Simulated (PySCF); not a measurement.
Ga(H)2(F)(MeCN) (C₂H₅FGaN), SMILES CC#N.[F][GaH2] (of its parts, which are bonded in the computed structure), neutral, multiplicity 1. Atoms are numbered in the order given.

```xyz
10

Ga    -0.8824     0.0317    -0.8742
H     -0.8540    -1.3910    -1.5329
H     -2.1118     0.7282    -0.1944
F      0.2812     1.1749    -1.5907
C      2.0206    -0.6172     2.8557
C      1.0805    -0.4677     1.7489
N      0.3443    -0.3460     0.8738
H      2.0021     0.2892     3.4773
H      3.0338    -0.7653     2.4558
H      1.7370    -1.4863     3.4661
```

Geometry optimised at ωB97X-D3(BJ)/def2-SVP. The structure was generated by enumeration; whether it is a known compound was not checked.

Two levels are set side by side: PBE/pcSseg-1 (PySCF) and PBE0/pcSseg-1 (PySCF). GIAO shifts against CFCl3 (¹⁹F), NH3 (¹⁵N), TMS (¹H), TMS (¹³C) at the same level; non-relativistic, no solvent, atoms listed together averaged. Differences are taken from unrounded values.

```
quantity                 PBE0
---------------------  ------
δ(¹H) of H2, H3 (ppm)    4.77
δ(¹⁹F) of F4 (ppm)     -215.8
δ(¹³C) of C5 (ppm)        4.4
δ(¹³C) of C6 (ppm)      125.0
δ(¹⁵N) of N7 (ppm)      254.5
```

Question: What does PBE give, and how far is it from PBE0? (An estimate is asked for; the answer gives what the named calculation found.)

Answer: 
```csv
quantity,PBE,PBE minus PBE0
"δ(¹H) of H2, H3 (ppm)",5.07,0.30
δ(¹⁹F) of F4 (ppm),-220.5,-4.7
δ(¹³C) of C5 (ppm),4.0,-0.4
δ(¹³C) of C6 (ppm),121.1,-3.9
δ(¹⁵N) of N7 (ppm),254.4,-0.1
```

Rough cost on one machine, each run with all the roots and properties that it gave: PBE0 against PBE within a factor of 2.
